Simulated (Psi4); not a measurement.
CH$_{7}$AlO$_{2}$S (SMILES S.[CH3][Al]([OH])[OH]), singlet, at a GFN2-xTB geometry (such geometries of metal compounds can be far from the true shape), atoms displaced at random by about 0.08 Å a coordinate; PBE0/6-31G, gradient (Psi4 1.11).

Psi4 was given this input:
```
memory 2 GB

molecule {
0 1
  Al    0.54141844    0.66591038    0.17543046
  C     1.63034075   -0.19702559   -1.44360930
  H     2.09989991   -1.16581571   -1.15508932
  H     2.67033142    0.26601513   -1.33621711
  H     1.33940988   -0.15325439   -2.29680335
  O     0.84487871   -0.05542438    1.71874479
  H     0.98351108   -0.31838321    2.60373104
  O    -0.45645058    1.90068772   -0.26383578
  H    -0.69798974    2.59056183   -0.31364704
  S    -1.48461326   -1.20911605   -0.16041976
  H    -0.96960409   -1.97249591    0.52504163
  H    -2.04320836   -0.49316485    0.80814646
symmetry c1
no_reorient
no_com
}

set basis 6-31g

gradient('pbe0')
print_variables()
```

The log (banner, timings and long lists left out):

```
gradient() will perform analytic gradient computation.

   => Loading Basis Set <=

    Name: 6-31G
    Role: ORBITAL
    Keyword: BASIS

         ---------------------------------------------------------
                                   SCF
               by Justin Turney, Rob Parrish, Andy Simmonett
                          and Daniel G. A. Smith
                              RKS Reference
         ---------------------------------------------------------

  ==> Geometry <==

    Molecular point group: c1
    Full point group: C1

    Geometry (in Angstrom), charge = 0, multiplicity = 1:

       Center              X                  Y                   Z               Mass
    ------------   -----------------  -----------------  -----------------  -----------------
         AL           0.541418440000     0.665910380000     0.175430460000    26.981538530000
         C            1.630340750000    -0.197025590000    -1.443609300000    12.000000000000
         H            2.099899910000    -1.165815710000    -1.155089320000     1.007825032230
         H            2.670331420000     0.266015130000    -1.336217110000     1.007825032230
         H            1.339409880000    -0.153254390000    -2.296803350000     1.007825032230
         O            0.844878710000    -0.055424380000     1.718744790000    15.994914619570
         H            0.983511080000    -0.318383210000     2.603731040000     1.007825032230
         O           -0.456450580000     1.900687720000    -0.263835780000    15.994914619570
         H           -0.697989740000     2.590561830000    -0.313647040000     1.007825032230
         S           -1.484613260000    -1.209116050000    -0.160419760000    31.972071174400
         H           -0.969604090000    -1.972495910000     0.525041630000     1.007825032230
         H           -2.043208360000    -0.493164850000     0.808146460000     1.007825032230

  Running in c1 symmetry.

  Rotational constants: A =      0.09338  B =      0.06167  C =      0.06064 [cm^-1]
  Rotational constants: A =   2799.50531  B =   1848.80854  C =   1817.91781 [MHz]
  Nuclear repulsion =  290.011946934762761

  Charge       = 0
  Multiplicity = 1
  Electrons    = 58
  Nalpha       = 29
  Nbeta        = 29

  ==> Algorithm <==

  SCF Algorithm Type is DF.
  DIIS enabled.
  MOM disabled.
  Fractional occupation disabled.
  Guess Type is SAD.
  Energy threshold   = 1.00e-08
  Density threshold  = 1.00e-08
  Integral threshold = 1.00e-12

  ==> Primary Basis <==

  Basis Set: 6-31G
    Blend: 6-31G
    Number of shells: 43
    Number of basis functions: 67
    Number of Cartesian functions: 67
    Spherical Harmonics?: false
    Max angular momentum: 1

  ==> DFT Potential <==

   => LibXC <=

    Version 7.1.2
    S. Lehtola, C. Steigemann, M. J. T. Oliveira, and M. A. L. Marques,  SoftwareX 7, 1–5 (2018) (10.1016/j.softx.2017.11.002)

   => Composite Functional: PBE0 <=

    PBE0 Hyb-GGA Exchange-Correlation Functional

    C. Adamo and V. Barone,  J. Chem. Phys. 110, 6158 (1999) (10.1063/1.478522)
    M. Ernzerhof and G. E. Scuseria,  J. Chem. Phys. 110, 5029 (1999) (10.1063/1.478401)

    Deriv               =              1
    GGA                 =           TRUE
    Meta                =          FALSE

    Exchange Hybrid     =           TRUE
    MP2 Hybrid          =          FALSE

   => Exchange Functionals <=

    0.7500   Perdew, Burke & Ernzerhof

   => Exact (HF) Exchange <=

    0.2500               HF

   => Correlation Functionals <=

    1.0000   Perdew, Burke & Ernzerhof

   => LibXC Density Thresholds  <==

    XC_HYB_GGA_XC_PBEH:  1.00E-15

   => Molecular Quadrature <=

    Radial Scheme          =       TREUTLER
    Pruning Scheme         =           NONE
    Nuclear Scheme         =       TREUTLER

    Blocking Scheme        =         OCTREE
    BS radius alpha        =              1
    Pruning alpha          =              1
    Radial Points          =             75
    Spherical Points       =            302
    Total Points           =         258648
    Total Blocks           =           1964
    Max Points             =            256
    Max Functions          =             64
    Weights Tolerance      =       1.00E-15

   => Loading Basis Set <=

    Name: (6-31G AUX)
    Role: JKFIT
    Keyword: DF_BASIS_SCF

  ==> Integral Setup <==

  SCF_SUBTYPE=INCORE selected. In-core MEM_DF algorithm will be used.
  Using in-core AOs.

  ==> MemDFJK: Density-Fitted J/K Matrices <==

    J tasked:                   Yes
    K tasked:                   Yes
    wK tasked:                   No
    Algorithm:                 Core
    Schwarz Cutoff:           1E-12
    Mask sparsity (%):       2.6732
    Fitting Condition:        1E-10

   => Auxiliary Basis Set <=

  Basis Set: (6-31G AUX)
    Blend: CC-PVDZ-JKFIT
    Number of shells: 207
    Number of basis functions: 678
    Number of Cartesian functions: 678
    Spherical Harmonics?: false
    Max angular momentum: 3

  Minimum eigenvalue in the overlap matrix is 1.5736568330E-02.
  Reciprocal condition number of the overlap matrix is 3.2914772532E-03.
    Using symmetric orthogonalization.

  ==> Pre-Iterations <==

  SCF Guess: Superposition of Atomic Densities via on-the-fly atomic UHF (no occupation information).

   -------------------------
    Irrep   Nso     Nmo
   -------------------------
     A         67      67
   -------------------------
    Total      67      67
   -------------------------

  ==> Iterations <==

                           Total Energy        Delta E     RMS |[F,P]|

   @DF-RKS iter SAD:  -832.05089325298343   -8.32051e+02   0.00000e+00
   @DF-RKS iter   1:  -832.09095984122041   -4.00666e-02   1.78035e-02 ADIIS/DIIS
   @DF-RKS iter   2:  -831.53802771928804    5.52932e-01   2.41934e-02 ADIIS/DIIS
   @DF-RKS iter   3:  -832.69139540643027   -1.15337e+00   2.11887e-03 ADIIS/DIIS
   @DF-RKS iter   4:  -832.69884765458710   -7.45225e-03   1.19621e-03 ADIIS/DIIS
[...]
  @DF-RKS Final Energy:  -832.70234103083351
    Total Energy =                       -832.7023410308335087
[...]
     Multipole            Electronic (a.u.)      Nuclear  (a.u.)        Total (a.u.)
 ------------------------------------------------------------------------------------

 L = 1.  Multiply by 2.5417464519 to convert [e a0] to [Debye]
 Dipole X            :          0.5873863           -0.8381933           -0.2508070
 Dipole Y            :         -3.0517216            3.1074547            0.0557331
 Dipole Z            :         -1.6169325            2.8849663            1.2680338
 Magnitude           :                                                    1.2938006

 ------------------------------------------------------------------------------------

         ------------------------------------------------------------
                                   SCF GRAD
                          Rob Parrish, Justin Turney,
                       Andy Simmonett, and Alex Sokolov
         ------------------------------------------------------------

  ==> Geometry <==

    Molecular point group: c1
    Full point group: C1

    Geometry (in Angstrom), charge = 0, multiplicity = 1:

       Center              X                  Y                   Z               Mass
    ------------   -----------------  -----------------  -----------------  -----------------
         AL           0.541418440000     0.665910380000     0.175430460000    26.981538530000
         C            1.630340750000    -0.197025590000    -1.443609300000    12.000000000000
         H            2.099899910000    -1.165815710000    -1.155089320000     1.007825032230
         H            2.670331420000     0.266015130000    -1.336217110000     1.007825032230
         H            1.339409880000    -0.153254390000    -2.296803350000     1.007825032230
         O            0.844878710000    -0.055424380000     1.718744790000    15.994914619570
         H            0.983511080000    -0.318383210000     2.603731040000     1.007825032230
         O           -0.456450580000     1.900687720000    -0.263835780000    15.994914619570
         H           -0.697989740000     2.590561830000    -0.313647040000     1.007825032230
         S           -1.484613260000    -1.209116050000    -0.160419760000    31.972071174400
         H           -0.969604090000    -1.972495910000     0.525041630000     1.007825032230
         H           -2.043208360000    -0.493164850000     0.808146460000     1.007825032230

  Nuclear repulsion =  290.011946934762761

  ==> Basis Set <==

  Basis Set: 6-31G
    Blend: 6-31G
    Number of shells: 43
    Number of basis functions: 67
    Number of Cartesian functions: 67
    Spherical Harmonics?: false
    Max angular momentum: 1

  ==> DFJKGrad: Density-Fitted SCF Gradients <==

    Gradient:                    1
    J tasked:                  Yes
    K tasked:                  Yes
    wK tasked:                  No
    Integrals threads:           1
    Schwarz Cutoff:          1E-12
    Fitting Condition:       1E-10

   => Auxiliary Basis Set <=

  Basis Set: (6-31G AUX)
    Blend: CC-PVDZ-JKFIT
    Number of shells: 207
    Number of basis functions: 678
    Number of Cartesian functions: 678
    Spherical Harmonics?: false
    Max angular momentum: 3

  ==> DFT Potential <==

   => LibXC <=

    Version 7.1.2
    S. Lehtola, C. Steigemann, M. J. T. Oliveira, and M. A. L. Marques,  SoftwareX 7, 1–5 (2018) (10.1016/j.softx.2017.11.002)

   => Composite Functional: PBE0 <=

    PBE0 Hyb-GGA Exchange-Correlation Functional

    C. Adamo and V. Barone,  J. Chem. Phys. 110, 6158 (1999) (10.1063/1.478522)
    M. Ernzerhof and G. E. Scuseria,  J. Chem. Phys. 110, 5029 (1999) (10.1063/1.478401)

    Deriv               =              1
    GGA                 =           TRUE
    Meta                =          FALSE

    Exchange Hybrid     =           TRUE
    MP2 Hybrid          =          FALSE

   => Exchange Functionals <=

    0.7500   Perdew, Burke & Ernzerhof

   => Exact (HF) Exchange <=

    0.2500               HF

   => Correlation Functionals <=

    1.0000   Perdew, Burke & Ernzerhof

   => LibXC Density Thresholds  <==

    XC_HYB_GGA_XC_PBEH:  1.00E-15

   => Molecular Quadrature <=

    Radial Scheme          =       TREUTLER
    Pruning Scheme         =           NONE
    Nuclear Scheme         =       TREUTLER

    Blocking Scheme        =         OCTREE
    BS radius alpha        =              1
    Pruning alpha          =              1
    Radial Points          =             75
    Spherical Points       =            302
    Total Points           =         258648
    Total Blocks           =           1964
    Max Points             =            256
    Max Functions          =             64
    Weights Tolerance      =       1.00E-15

  -Total Gradient:
     Atom            X                  Y                   Z
    ------   -----------------  -----------------  -----------------
       1       -0.032527298678     0.066530128600     0.033325741290
       2       -0.121968313307    -0.002574808419    -0.261731418269
       3        0.028993138488     0.007503509347     0.003055440915
       4        0.020725787994    -0.014215459595     0.012893694402
       5        0.079768209557    -0.011781466351     0.211698376137
       6        0.008681141123    -0.017122999379     0.029614241122
       7       -0.004157450997     0.001591461755    -0.018959862764
       8       -0.173875191441     0.490960774906    -0.047550188481
       9        0.189376706598    -0.522292598903     0.041138279811
      10        0.076722799523    -0.119504412512     0.127574792288
      11       -0.085628512030     0.130081249637    -0.114666465347
      12        0.013868340303    -0.009377953429    -0.016483923250

  Variable Map:
  ----------------------------------------------------------------------------
[...]
  Array Variable Map:
  ----------------------------------------------------------------------------
[...]
[...]
```
